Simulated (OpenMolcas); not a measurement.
# Co2+ in a ligand field

Co2+ with 3 ligands (cyanide (C-bound)) in trigonal planar coordination (D3h) at 1.83 Å. A charge of +0.333 e stands 2.6 Å behind each ligand. Ligand basis ANO-RCC-VDZP.
```
Co    0.0000    0.0000    0.0000
C     1.8300    0.0000    0.0000
N     2.9900    0.0000    0.0000
C    -0.9150    1.5848    0.0000
N    -1.4950    2.5894    0.0000
C    -0.9150   -1.5848    0.0000
N    -1.4950   -2.5894    0.0000
```

- Program: OpenMolcas 26.06
- Method: CASSCF
- Basis: ANO-RCC-VTZP [6s5p3d2f1g]
- Scalar Hamiltonian: DKH2, point nucleus
- Active space: 7 electrons in 5 orbitals (3d)
- State averaging: 2S+1 = 4 even, 10 roots; 2S+1 = 2 even, 40 roots
- Spin-orbit coupling: state interaction with AMFI integrals over the reference wave functions

The lowest spin-free states (labels of D3, the rotations of D3h), above the lowest:

| State | Degeneracy | E (cm-1) |
| --- | --- | --- |
| 2S+1 = 4 | 1 | 0.0 |
| 4E | 2 | 2023 |
| 2S+1 = 4 | 1 | 5281 |
| 2S+1 = 4 | 1 | 5475 |
| 4E | 2 | 5821 |
| 2E | 2 | 17185 |
| 4E | 2 | 18801 |
| 2S+1 = 2 | 1 | 18826 |
| 2S+1 = 2 | 1 | 19340 |
| 2E | 2 | 20265 |
| 2S+1 = 2 | 1 | 20524 |
| 2E | 2 | 21076 |
| 2E | 2 | 21533 |
| 2S+1 = 2 | 1 | 22796 |
| 2E | 2 | 23884 |
| 2S+1 = 2 | 1 | 26621 |
| 2E | 2 | 26622 |
| 2S+1 = 4 | 1 | 26640 |
| 2S+1 = 2 | 1 | 27184 |
| 2E | 2 | 27724 |

The lowest levels with spin-orbit coupling:

```tsv
E (cm-1)	Degeneracy	2S+1	g
0.0	2	4	1.95 5.41 5.41
130.2	2	4	0.00 0.00 5.87
1977	2	4	0.00 0.00 7.65
2240	2	4	0.00 0.00 3.78
2388	2	4	0.64 3.66 3.66
2670	2	4	2.27 2.27 3.38
4866	2	4	0.00 0.00 11.14
5084	2	4	1.27 1.27 7.70
5503	2	4	1.06 1.06 3.71
5877	2	4	0.15 0.15 8.20
5974	2	4	0.00 0.00 0.30
6346	2	4	0.36 0.36 4.22
6585	2	4	0.01 0.01 2.74
6676	2	4	0.00 0.00 0.12
17323	2	2	0.00 0.00 8.09
17331	2	2	0.59 0.59 4.28
18810	2	4	0.01 0.01 7.51
18918	2	4	0.00 0.00 3.56
19012	2	4	0.13 2.11 2.11
19089	2	2	0.99 0.99 1.16
```

Electric-dipole absorption from the lowest level at this geometry, strongest bands:

```
E (cm-1)  λ (nm)         f
    4866    2060  7.27e-06
    5084    1970  1.17e-04
    5503    1820  6.90e-05
    5877    1700  2.91e-05
    6346    1580  3.33e-05
    6676    1500  1.77e-06
   17323     577  3.94e-06
   17331     577  4.76e-06
   18810     532  2.26e-06
   18918     529  3.59e-06
```

Powder χT (cm3 K/mol): 1.98 at 2 K, 2.11 at 10 K, 2.68 at 50 K, 3.01 at 100 K, 3.17 at 200 K, 3.24 at 300 K. The effective moment at 300 K is 2.828 √(χT) = 5.09 μB.

The lowest level has 2S+1 = 4, for which the spin-only value is χT = S(S+1) / 2 = 1.875 cm3 K/mol (g = 2). The computed 3.236 at 300 K differs by +1.361, through orbital momentum, spin-orbit coupling and any other state in reach.

Metal share of the active 3d orbitals (Löwdin): 87, 87, 95, 97, 97 %; Mulliken charge of the metal 0.68.

Without dynamic correlation the repulsion within the d shell is too large (B by tens of per cent), so at a given field states of lower spin stand too high. CASSCF with metal d orbitals alone favours high spin, so a ground state of lower spin is not ruled out. Ligand-to-metal charge-transfer states are missing. With cyanide B can be far above the real value. With no ligand orbital active B as a rule stays too high, so bands that hang on it stand too high and its fall with covalency is understated. No π* orbital is active, which lowers the field, and the bond length is a model value, so 10Dq can be off either way by tens of per cent, and charge-transfer states below the high d-d states are missing. No measured value stands beside these numbers; the geometry was imposed, not optimised, and the real ion may take another.

A state without a sure symmetry label is named by its multiplicity alone.

Time and hardware: the OpenMolcas run behind this (7 atoms in its input) needed 46 s of wall time on one thread of Arm Neoverse V2. Command: `OMP_NUM_THREADS=1 MOLCAS_MEM=2457 MOLCAS_PROJECT=a pymolcas a.inp > a.log`. The host was shared with other jobs.
